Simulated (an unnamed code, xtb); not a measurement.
One start, two levels: C2H6Cl2Si (intended: SMILES ClCC[SiH2]Cl), force-field geometry of the drawing.

```xyz
11

Cl     0.6733    -1.8867     2.1354
C      0.1002    -0.4364     1.2748
C      0.2261    -0.6405    -0.2312
Si    -0.3847     0.8644    -1.1667
Cl     0.8245     2.5169    -0.7263
H      0.7131     0.4317     1.5984
H     -0.9610    -0.2567     1.5506
H     -0.3789    -1.5181    -0.5428
H      1.2882    -0.8200    -0.5012
H     -1.7741     1.1525    -0.7806
H     -0.3265     0.5930    -2.6105
```
Charge 0, spin multiplicity 1.

With GFN2-xTB (xtb 6.7.1) the first stationary point (minimum) lies 11.07 kJ/mol below the start; the intended bonds are there; point group C1.

Task: What does PBE0/def2-TZVP, restricted as run in the unnamed code give from the same start?

Result: The same connectivity: the first stationary point (minimum) lies 6.74 kJ/mol below the start; the intended bonds are there; point group C1.
Bond lengths (Å): Cl1–C2 1.791, C2–C3 1.509, C2–H6 1.089, C2–H7 1.090, C3–Si4 1.873, C3–H8 1.096, C3–H9 1.094, Si4–Cl5 2.060, Si4–H10 1.483, Si4–H11 1.482; angles (°): Cl1–C2–C3 111.9, Cl1–C2–H6 106.2, Cl1–C2–H7 106.0, C3–C2–H6 111.8, C3–C2–H7 112.0, H6–C2–H7 108.7, C2–C3–Si4 113.9, C2–C3–H8 110.2, C2–C3–H9 110.3, Si4–C3–H8 106.9, Si4–C3–H9 108.4, H8–C3–H9 106.8, C3–Si4–Cl5 109.9, C3–Si4–H10 111.2 (the first ones only).  Bonds are judged by distance (1.2 times the sum of covalent radii, 1.32 for bridging hydrogen, 1.5 where pieces are held stiffly; atoms across a flat four-ring of two O, N, S or halogen bridges, and doubly bridged s-block atoms, are not joined).
